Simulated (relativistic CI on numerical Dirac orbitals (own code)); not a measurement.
Method of calculation: Dirac-Coulomb-Breit CI, orbitals from a KLI potential per configuration, model QED, unscaled Slater integrals (own radial code, finite nucleus).

Configurations in the expansion (outside the closed core [Kr] 4d10): 4f¹⁴5s²5p⁶, 4f¹⁴5s²5p⁵5d, 4f¹⁴5s²5p⁵5f, 4f¹⁴5s5p⁶5d, 4f¹⁴5s²5p⁵5g, 4f¹⁴5s5p⁶5f, 4f¹⁴5s²5p⁵6s, 4f¹⁴5s5p⁶5g, 4f¹⁴5s²5p⁵6p, 4f¹⁴5s²5p⁵6d, 4f¹⁴5s5p⁶6s, 4f¹³5s²5p⁶5d, 4f¹⁴5s²5p⁵6f, 4f¹⁴5s5p⁶6p, 4f¹⁴5p⁶5d5f, 4f¹⁴5p⁶5d², 4f¹⁴5p⁵5d³, 4f¹⁴5p⁵5d²5f, 4f¹⁴5p⁵5d²5g, 4f¹⁴5p⁵5d²6s, 4f¹⁴5p⁶5f², 4f¹⁴5p⁵5d5f², 4f¹⁴5p⁵5f³, 4f¹⁴5p⁵5f²5g, 4f¹⁴5p⁵5f²6s, 4f¹⁴5p⁶5g², 4f¹⁴5p⁵5d5g², 4f¹⁴5p⁵5f5g², 4f¹⁴5p⁵5g³, 4f¹⁴5p⁵5g²6s. Double excitations out of closed p, d and f shells are left out; levels of such configurations are missing from the list, as are those of other unlisted configurations, and high levels can miss mixing partners. These lack a partner that the ground configuration has and come out too high: 4f¹⁴5s²5p⁵6p, 4f¹⁴5s²5p⁵6d, 4f¹³5s²5p⁶5d, 4f¹⁴5s²5p⁵6f.

At this charge energies of transitions that change n are usually good to better than 1 %, and those within a shell (Δn = 0) to a few per cent.

Outline of the computed level scheme of Fl XLVII. Lowest level of each configuration: 4f¹⁴5s²5p⁶ ¹S0 at 0.000 eV; 4f¹⁴5s²5p⁵5d ³P°0 at 167.858 eV; 4f¹⁴5s²5p⁵5f ³D1 at 440.395 eV; 4f¹⁴5s²5p⁵6s ³P°2 at 548.652 eV; 4f¹⁴5s5p⁶5d ³D1 at 598.166 eV; 4f¹⁴5s²5p⁵6p ³P1 at 608.959 eV; 4f¹⁴5s²5p⁵5g ³F°2 at 670.576 eV.

Some strong electric-dipole decays among the lowest 45 levels: 4f¹⁴5s²5p⁵5d ³D°1 → 4f¹⁴5s²5p⁶ ¹S0 (1.1e+13 s⁻¹); 4f¹⁴5s²5p⁵6s ¹P°1 → 4f¹⁴5s²5p⁶ ¹S0 (6.9e+12 s⁻¹); 4f¹⁴5s5p⁶5d ³D3 → 4f¹⁴5s²5p⁵5d ³F°4 (5.7e+12 s⁻¹); 4f¹⁴5s5p⁶5d ³D2 → 4f¹⁴5s²5p⁵5d ³F°3 (5.2e+12 s⁻¹); 4f¹⁴5s5p⁶5d ³D1 → 4f¹⁴5s²5p⁵5d ³P°1 (4.7e+12 s⁻¹); 4f¹⁴5s²5p⁵6p ³D2 → 4f¹⁴5s²5p⁵5d ³F°3 (4.6e+12 s⁻¹); 4f¹⁴5s5p⁶5d ¹D2 → 4f¹⁴5s²5p⁵5d ¹D°2 (3.8e+12 s⁻¹); 4f¹⁴5s5p⁶5d ³D1 → 4f¹⁴5s²5p⁵5d ³D°2 (3.6e+12 s⁻¹).

LS names give the leading component of a level, which can be under half, so a name can repeat, a term be missing and a line seem to break the LS rules.

The calculation behind this took 5.8 s (wall time) on one thread of AMD EPYC 9R45 (Zen 5). The host was shared, so the time is rough.
